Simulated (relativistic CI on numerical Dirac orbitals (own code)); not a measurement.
Method of calculation: Dirac-Coulomb-Breit CI, orbitals from a KLI potential per configuration, model QED, unscaled Slater integrals (own radial code, finite nucleus).

The strongest absorption lines from the ground level of an ion, among the configurations computed and to levels below about 390 eV (vacuum wavelength in Å, gf): 33.595 (6.6), 33.719 (0.2), 33.742 (0.7), 33.749 (4.3), 33.920 (8), 41.895 (0.35), 41.980 (0.64), 42.075 (0.56).

Problem. Which ion is it?
A. Bi XLIII
B. Pa XLIX
C. Pa LI
D. Fr XLVII

Solution. C. Pa LI has 41 electrons and the ground level 4s2 4p6 4d5 2D_5/2; the strongest line goes to 4s2 4p6 4d4 4f 2F°_7/2. The pattern of lines fixes the number of electrons, and along that sequence the line energies rise steadily with the charge (about as its square where n changes within one kind of shell, about linearly where n is kept but much faster in heavy ions where fine structure, which grows about as Z⁴, sets the gap, and irregularly where shells cross), which fixes Z. Configurations outside the model, such as inner-shell arrays, can give stronger lines. At this charge energies of transitions that change n are usually good to better than 1 %, and those within a shell (Δn = 0) to a few per cent.

LS names give the leading component of a level, which can be under half, so a name can repeat, a term be missing and a line seem to break the LS rules.

The calculation behind this took 2 s of wall time on one thread of Arm Neoverse N1. The host was shared with other jobs.
